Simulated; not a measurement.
The numbers below are computed, except where a source is named.
Ionisation ladder of arsenic, from As XXIII to As XXXIII. Each ion is in the ground configuration listed by NIST, and IE = E(next ion) - E(this ion), with E = 0 for the bare nucleus. Level of theory: Dirac Kohn-Sham, relativistic LDA (MacDonald-Vosko exchange, VWN5 correlation), spin-unpolarised, spherical densities, finite nucleus; open shells fill j = l - 1/2 first; Fermi nuclear charge, rms radius 4.0968 fm (a radial shooting solver on a logarithmic mesh with Libxc functionals).

species,configuration,E (hartree),"IE, Delta-SCF (eV)","IE, NIST (eV)",kind,error (eV)
As XXIII,[Ne] 3s1,-1958.17555,955.44,956.79,semi-emp.,-1.3
As XXIV,[Ne],-1923.06370,2354.9,2357,semi-emp.,-2.0
As XXV,[He] 2s2 2p5,-1836.52398,2487.4,2486,semi-emp.,+1.4
As XXVI,[He] 2s2 2p4,-1745.11453,2622.2,2626,semi-emp.,-3.8
As XXVII,[He] 2s2 2p3,-1648.74968,2759.2,2766,semi-emp.,-6.8
As XXVIII,[He] 2s2 2p2,-1547.35202,2942.2,2938,semi-emp.,+4.2
As XXIX,[He] 2s2 2p1,-1439.22787,3084.8,3088,semi-emp.,-3.3
As XXX,[He] 2s2,-1325.86436,3285.5,3287,semi-emp.,-1.5
As XXXI,[He] 2s1,-1205.12385,3397.8,3411.6,theory,-13.8
As XXXII,[He],-1080.25585,14455.1,14447.7,theory,+7.4
As XXXIII,1s1,-549.04248,14940.2,15028.9,theory,-88.7

Reference values: NIST Atomic Spectra Database (exp. = measured, semi-emp. = semi-empirical, theory = theoretical value adopted there). The ionisation energy per charge of the ion left behind rises most, in proportion, at As XXXII ([He]), from 109.61 to 451.72 eV. Against the entries that are not theoretical the mean signed error is -0.1 % and the largest -0.2 %. Spin polarisation and multiplet splitting are left out, so open shells lie too high by an amount that depends on their filling.

Beside tabulated values, note that spin-unpolarised runs miss the spin-polarisation part of the exchange energy of open shells.

Time and hardware: 11 timed runs behind this needed 0.01 to 0.04 s of wall time each (median 0.03 s), on one thread (processor not recorded).
